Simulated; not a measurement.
BeC4. Total charge 0; quintet. Geometry PBE0-D4/def2-TZVP; atoms count from 1.

```
atom    x (Å)    y (Å)    z (Å)
 Be1  -0.2336  -0.7474  -0.8495
  C2  -1.2699   0.5060  -0.4603
  C3   0.6627   0.1471   0.6147
  C4   1.1847  -0.9033   0.0374
  C5  -0.3440   0.9976   0.6577
```

At PBE0-D4/def2-TZVP a singlet of charge 0 lies 3.42 eV below the quintet, each at its own geometry. The structure comes from a short search, and lower isomers may exist.

**Question.** Estimate the Mulliken populations from the PBE0/def2-TZVP orbitals of the program.

**Answer.** 
| atom | charge (e) | spin (α − β) |
| --- | --- | --- |
| Be1 | 0.08 | 0.26 |
| C2 | -0.04 | 1.70 |
| C3 | 0.23 | -0.35 |
| C4 | -0.21 | 1.17 |
| C5 | -0.06 | 1.22 |
Mulliken values and Mayer orders depend strongly on the basis.

**Question.** Where does the spin sit?

**Answer.** Summed by element: Be 0.26, C 3.74, of 4 unpaired in all. Largest on single atoms: C2 1.70, C5 1.22, C4 1.17.

**Question.** And the Mayer bond orders between bonded heavy atoms (over 0.3)?

**Answer.** Be1–C2 1.19 (1.67 Å); Be1–C4 1.05 (1.68 Å); C2–C5 1.02 (1.53 Å); C3–C4 1.64 (1.31 Å); C3–C5 1.61 (1.32 Å).
